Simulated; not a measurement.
```yaml
crystal:
  periodic: [false, false, false]
  atoms:
    - {symbol: Ge, position_ang: [0.966287, -1.503424, 0.523805]}
    - {symbol: Ge, position_ang: [-1.048534, -0.389118, -1.489819]}
    - {symbol: Ge, position_ang: [1.099323, 2.534791, 0.304255]}
    - {symbol: Se, position_ang: [-0.712082, 1.866524, 1.746445]}
    - {symbol: Se, position_ang: [1.452349, 0.629762, -1.105349]}
    - {symbol: Se, position_ang: [-0.470602, -2.743095, -1.047565]}
    - {symbol: Se, position_ang: [-1.286741, -0.395451, 1.068228]}
basis:
  gaussian: {orbitals: def2-TZVP, initial_orbitals: start.molden}
hamiltonian: {xc: {name: wB97X-V}}
scf: {omitted_lower_state_checks: [starts]}
output: {orbitals: {seedname: orbitals}}
```

The file start.molden holds the orbitals of an earlier run on this structure, at another level or in another basis.

```sh
$ dft run in.yaml --threads 4 --pin off --events-out ev --progress --plain --max-ram 4787MiB
```

Q: Does this run fit into the memory that it is given?

A: No. It has 336 basis functions, and the program plans for 7 GiB where 5 GiB are given.

Run time: the wB97X-V/def2-TZVP single point behind this (7 atoms in its input) lasted 9 s of wall time on 4 threads of Intel Xeon Platinum 8175M. The host was shared, and the program was a development build.
